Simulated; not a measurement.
Effect of the nuclear size on the bohrium ion Bh+, [Rn] 5f14 6d4 7s2. All-electron calculation, Dirac Kohn-Sham, LDA (Slater exchange, Perdew-Wang correlation), spin-unpolarised, spherical densities, finite nucleus; open shells fill j = l - 1/2 first; Fermi nuclear charge, rms radius 5.97 fm. Program: a radial shooting solver on a logarithmic mesh with Libxc functionals. The rms radius is varied about that value; shifts are against it.

rms radius (fm)  total energy shift (eV)  density at nucleus (e/bohr^3)  1s1/2 shift (meV)  2s1/2 shift (meV)  6s1/2 shift (meV)  6p1/2 shift (meV)  7s1/2 shift (meV)  6d3/2 shift (meV)  7p1/2 (empty) shift (meV)
5.2685                              -357                      2.476e+07            -130000             -26100               -109              -7.55              -11.2               6.14                       1.29
5.4297                              -276                      2.416e+07            -101000             -20200              -84.6              -5.85              -8.64               4.75                      0.999
5.9733                                 0                      2.234e+07              0.000              0.000              0.000              0.000              0.000              0.000                      0.000
6.2122                               123                      2.163e+07              44800               8970               37.6               2.62               3.84              -2.11                     -0.443
6.9888                               528                      1.963e+07             193000              38500                161               11.3               16.5              -9.08                      -1.89

Slopes of the eigenvalues against <r^2> in GHz/fm^2, as finite differences over the two radii next to the reference (eigenvalue slopes, not the field-shift constants of lines): 1s1/2 3870000, 2s1/2 774000, 6s1/2 3240, 6p1/2 225, 7s1/2 331, 6d3/2 -182, 7p1/2 (empty) -38.3.

Timing: 5 timed runs behind this needed 0.23 s of wall time each, on one thread (processor not recorded).
